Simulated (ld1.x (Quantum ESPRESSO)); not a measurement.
Building the RRKJ potential for In (PBE, fully relativistic).

```
Element                 : indium (In)
Generator               : ld1.x (Quantum ESPRESSO) 7.5
Type                    : norm-conserving RRKJ (Kleinman–Bylander form)
Functional              : PBE
Relativity              : fully relativistic
Frozen core             : [Kr] 4d10
Valence charge          : 3
Reference configuration : 5s2 5p1
Partial waves           : 5s (bound): rc 1.60 bohr; 5p (bound): rc 2.00 bohr
Local potential         : the p channel
Core correction         : none
rho0                    : 0.02
```

Open shells are filled in proportion to 2j + 1 (rel_dist='average').

All-electron outer shells of the reference configuration (PBE, scalar-relativistic, ld1.x):

| shell | level (eV) | outermost node (bohr) | outermost maximum (bohr) |
| --- | --- | --- | --- |
| 4p | -78.13 | 0.42 | 0.82 |
| 4d | -18.62 | 0.40 | 0.94 |
| 5s | -8.21 | 1.02 | 2.16 |
| 5p | -2.52 | 1.14 | 2.85 |

Problem. Does the generator finish with these settings?

Solution. No. ld1.x (Quantum ESPRESSO) 7.5 stopped with "compute_chi: n is too large": the Bessel-function wave could not be built (negative determinant in compute_phi), and the routine for χ then failed on it.

Cost: the calculation behind this lasted 0.14 s of wall time on one thread (processor not recorded).
